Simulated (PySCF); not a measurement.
PySCF input:

```python
from pyscf import gto, scf, dft

mol = gto.M(
    atom='''
    Rb   -0.00000000   -0.00000000   -2.05688587
    I     0.00000000    0.00000000    1.43593919
    ''',
    basis='def2-tzvpd',
    ecp='def2-tzvp',
    charge=-1,
    spin=1,
    symmetry='C2v',
    verbose=4,
)

mf = dft.UKS(mol, xc='bp86').density_fit(auxbasis='def2-universal-jkfit')
mf.grids.level = 3
mf.conv_tol = 1e-9
mf.max_cycle = 100
mf.max_memory = 1500
mf.kernel()
if not mf.converged:
    mf = mf.newton()
    mf.kernel(mf.make_rdm1())
mf.analyze()
```

What final total energy does it print?

-322.08985 Eh (BP86/def2-TZVPD).
